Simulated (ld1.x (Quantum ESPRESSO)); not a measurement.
## Reading a pseudo-wave (Md (Z = 101))

Columns: radius, all-electron u(r) and pseudo u(r) of the 7s shell (level -3.36 eV) of mendelevium in the configuration [Xe] 4f14 5d10 5f13 6s2 6p6 6d0 7s2 7p0; PBE, non-relativistic, PAW scheme, ld1.x (Quantum ESPRESSO) 7.5.

```json
{"r (bohr)": "0.210", "all-electron": "-0.0704", "pseudo": "-0.1507"}
{"r (bohr)": "0.420", "all-electron": "0.0795", "pseudo": "-0.2748"}
{"r (bohr)": "0.630", "all-electron": "0.1043", "pseudo": "-0.3525"}
{"r (bohr)": "0.840", "all-electron": "-0.0837", "pseudo": "-0.3752"}
{"r (bohr)": "1.050", "all-electron": "-0.2114", "pseudo": "-0.3456"}
{"r (bohr)": "1.260", "all-electron": "-0.2286", "pseudo": "-0.2750"}
{"r (bohr)": "1.470", "all-electron": "-0.1683", "pseudo": "-0.1784"}
{"r (bohr)": "1.680", "all-electron": "-0.0691", "pseudo": "-0.0692"}
{"r (bohr)": "1.890", "all-electron": "0.0418", "pseudo": "0.0423"}
{"r (bohr)": "2.100", "all-electron": "0.1486", "pseudo": "0.1487"}
{"r (bohr)": "2.310", "all-electron": "0.2436", "pseudo": "0.2436"}
{"r (bohr)": "2.520", "all-electron": "0.3234", "pseudo": "0.3234"}
{"r (bohr)": "2.730", "all-electron": "0.3879", "pseudo": "0.3879"}
{"r (bohr)": "2.940", "all-electron": "0.4379", "pseudo": "0.4379"}
{"r (bohr)": "3.150", "all-electron": "0.4751", "pseudo": "0.4751"}
{"r (bohr)": "3.360", "all-electron": "0.5015", "pseudo": "0.5015"}
{"r (bohr)": "3.570", "all-electron": "0.5185", "pseudo": "0.5185"}
{"r (bohr)": "3.780", "all-electron": "0.5274", "pseudo": "0.5274"}
{"r (bohr)": "3.990", "all-electron": "0.5293", "pseudo": "0.5293"}
{"r (bohr)": "4.200", "all-electron": "0.5250", "pseudo": "0.5250"}
{"r (bohr)": "4.410", "all-electron": "0.5155", "pseudo": "0.5155"}
{"r (bohr)": "4.620", "all-electron": "0.5018", "pseudo": "0.5018"}
{"r (bohr)": "4.830", "all-electron": "0.4848", "pseudo": "0.4848"}
{"r (bohr)": "5.040", "all-electron": "0.4651", "pseudo": "0.4651"}
{"r (bohr)": "5.250", "all-electron": "0.4435", "pseudo": "0.4435"}
{"r (bohr)": "5.460", "all-electron": "0.4207", "pseudo": "0.4207"}
```

Problem. How many radial nodes do the two functions have?

Solution. The all-electron 7s function has n − l − 1 = 6 (the table is too coarse to show those close to the nucleus); the pseudo-wave has 1, since 1 lower shell of the same l stays in the valence.

Problem. At about which radius was the pseudo-wave matched?

Solution. 2.15 bohr, where the columns begin to agree (steps of 0.21 bohr).

Problem. Is the pseudo-wave norm-conserving?

Solution. No, it belongs to a PAW set: the norm inside the radius is not constrained, and the difference is carried by the augmentation charge.

Cost: the run behind this took 2 s (wall time) on one thread (processor not recorded).
